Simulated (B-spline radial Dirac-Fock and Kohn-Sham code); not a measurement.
X-ray lines that fill the 1s vacancy in Lr⁶⁺

System: the Lr⁶⁺ ion in the configuration [Rn] 5f11.

The run's input, task.json:

```json
{"items": [{
  "Z": 103,
  "q": 6,
  "cfg": [[1, 0, 2], [2, 0, 2], [2, 1, 6], [3, 0, 2], [3, 1, 6], [3, 2, 10], [4, 0, 2], [4, 1, 6], [4, 2, 10], [4, 3, 14], [5, 0, 2], [5, 1, 6], [5, 2, 10], [5, 3, 11], [6, 0, 2], [6, 1, 6]],
  "A": 266,
  "rrms": 5.9465,
  "do": ["binding", "quiet", "decay"],
  "holes": ["K", "L1", "L2", "L3", "M1", "M2", "M3", "M4", "M5", "N1", "N2", "N3", "N4", "N5", "N6", "N7"]
}]}
```

Run with: `python xray_run.py task.json out`

The computed values come from an atomic code on a B-spline grid: one-electron (LDA, Dirac) transition rates at Dirac-Fock energies.

```
        line  multipole  energy (eV)  rate (s⁻¹)  share (%)
        K-L1         M1     122863.7    5.99e+14      0.278
  Kα2 (K-L2)         E1     123853.2    6.63e+16       30.7
  Kα1 (K-L3)         E1     130597.8    9.98e+16       46.2
        K-M1         M1     145019.9    1.94e+14     0.0899
  Kβ3 (K-M2)         E1     145473.1    1.16e+16       5.35
  Kβ1 (K-M3)         E1     147084.3    2.35e+16       10.9
Kβ5'' (K-M4)         E2     147776.4    5.23e+14      0.242
 Kβ5' (K-M5)         E2     148075.2    5.53e+14      0.256
        K-N1         M1     150769.9    5.91e+13     0.0274
Kβ2'' (K-N2)         E1     150982.3    2.97e+15       1.38
 Kβ2' (K-N3)         E1     151429.1    6.44e+15       2.98
        K-N4         E2     151760.2    1.67e+14     0.0773
        K-N5         E2     151838.1    1.78e+14     0.0825
        K-O2         E1     152527.7    7.98e+14      0.369
        K-O3         E1     152645.1    1.73e+15      0.800
        K-O4         E2     152780.3    4.10e+13     0.0190
        K-O5         E2     152797.9    4.33e+13     0.0201
        K-P2         E1     152924.9    1.63e+14     0.0756
        K-P3         E1     152948.8    3.38e+14      0.156
```

The listed lines hold 100.0 % of the radiative rate. The radiative width is 142 eV in the length form and 146 eV in the velocity form; the two differ because the transition energies are not eigenvalue differences of the potential that gave the orbitals. Kα2/Kα1 is 0.664 and Kβ/Kα is 0.297.
